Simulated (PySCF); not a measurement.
# 3-fluorotoluene: full NMR table

```yaml
Formula: C7H7F
SMILES: Cc1cccc(F)c1
Point_group_of_the_computed_structure: C1
Degrees_of_unsaturation: 4
Carbon_signals: 7
Proton_signals: 5
```

Bonds (- single, = double, # triple, : aromatic): C1-C2 1.498 Å, C2:C3 1.393 Å, C3:C4 1.386 Å, C4:C5 1.387 Å, C5:C6 1.380 Å, C6-F7 1.340 Å, C6:C8 1.381 Å, C8:C2 1.391 Å. C1 carries H9, H10, H11; C3 carries H12; C4 carries H13; C5 carries H14; C8 carries H15.

Computed data (PySCF 2.14.0 with density-fitted response routines): GIAO B97-2/pcSseg-2 shieldings, PBE0-D3(BJ)/def2-TZVP structure. Relativity neglected, averaged over atoms made equivalent by symmetry, fast rotation or ring inversion, no solvent, a single conformation.

Scale: $^{1}$H (σ = 31.64 ppm), $^{13}$C (σ = 185.38 ppm) vs TMS; $^{19}$F (σ = 175.98 ppm) vs CFCl3 (reference shieldings calculated alike).

```tsv
carbon	δC, type	δH (multiplicity)	HMBC from (2–3 bonds)	span of the C tensor (ppm)
C1	24.3, CH3	2.43 (s)	H12, H15	48
C2	148.9, C	–	H13, H12, H15, H9/H10/H11	234
C3	130.1, CH	7.19 (d)	H13, H15, H14, H9/H10/H11	214
C4	136.5, CH	7.49 (m)	H12, H14	232
C5	117.9, CH	7.05 (m)	H13, H12, H15	185
C6	173.6, C	–	H13, H15, H14	157
C8	122.3, CH	7.09 (m)	H12, H14, H9/H10/H11	171
```

Other nuclei:
```json
{"atoms": "F7", "nucleus": "$^{19}$F", "environment": "aryl fluorine", "δ (ppm)": "-116.7", "σ (ppm)": "292.6"}
```

1. Carbon types of the structure: 2 × C, 4 × CH, 1 × CH3, which accounts for all hydrogens.
2. δC 173.6: aromatic carbon bearing fluorine; σ withdrawal by the attached heteroatom moves it downfield of the ring CH carbons.
3. δC 148.9: substituted aromatic carbon.
4. δC 136.5, 130.1, 122.3, 117.9: aromatic CH.
5. δH 7.49, 7.19, 7.09, 7.05: hydrogen on an aromatic CH; the ring current deshields protons in the ring plane.
6. δH 2.43: hydrogen on a methyl carbon on an aromatic ring; benzylic-type position, deshielded by the ring.

Splittings by $^{19}$F in the carbon and heteronuclear signals aren't shown, as no couplings were computed. Shifts are as computed. Against solution values, carbons near 30 ppm lie about +3 ppm off and those near 130 ppm about +7 ppm. Of 1211 compounds with measured shifts, 218 miss one by over three times the rms of a fit or turn the order of signals round; such compounds aren't used in these exercises. Unscaled 19F shifts against computed CFCl3 carry errors that often reach 10 to 50 ppm. Multiplicities follow the n + 1 count of equivalent neighbours, as no J values were calculated; m marks all less simple cases, F and P coupling included.

The B97-2/pcSseg-2 NMR shielding run behind this (15 atoms in its input) took 33 s on 2 threads of Intel Xeon 6975P-C, with a peak memory of 2.6 GiB. The host was shared, so the time is rough.
